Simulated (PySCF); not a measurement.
Geometry (Å), X unknown:
```json
{"atom": "C1", "x": "-1.47", "y": "0.43", "z": "0.42"}
{"atom": "B2", "x": "-0.51", "y": "-0.33", "z": "-0.62"}
{"atom": "X3", "x": "1.71", "y": "-0.19", "z": "0.14"}
{"atom": "H4", "x": "-2.50", "y": "0.33", "z": "0.03"}
{"atom": "H5", "x": "-1.28", "y": "1.51", "z": "0.51"}
{"atom": "H6", "x": "-1.47", "y": "0.00", "z": "1.43"}
{"atom": "H7", "x": "-0.33", "y": "0.18", "z": "-1.71"}
{"atom": "H8", "x": "-0.57", "y": "-1.55", "z": "-0.65"}
{"atom": "H9", "x": "2.20", "y": "-0.84", "z": "1.63"}
{"atom": "H10", "x": "2.91", "y": "-0.94", "z": "-0.80"}
{"atom": "H11", "x": "2.52", "y": "1.30", "z": "0.32"}
```

Total charge 0, multiplicity 1, PBE0-D3(BJ)/def2-SVP geometry.

GIAO shieldings of the other atoms, PBE0, dyall-v2z on X and pcJ-1 elsewhere, two-component X2C with screened spin–orbit coupling, gas phase (PySCF).

```tsv
atoms	spin-free (ppm)	with spin–orbit (ppm)
C1	185.6	185.6
B2	113.6	115.1
H4/H5/H6	31.05	31.12
H7/H8	28.25	27.86
H9/H10/H11	27.13	29.04
```

The difference holds spin–orbit coupling.

**Question.** What is X, and roughly what is its own shielding with spin–orbit coupling?

**Answer.** X is antimony (Sb); σ = 3910 ppm at X3. The compound is `[SbH3+][BH2-]C`, CH$_{8}$BSb.

Cost: of two timed runs behind this (PBE0/pcJ-1 Sb:dyall-v2z NMR shielding; inputs of 11 atoms), the shorter needed 41 s of wall time and the longer 1.7 min, on one thread of Intel Xeon 6975P-C. The hosts were shared with other jobs.
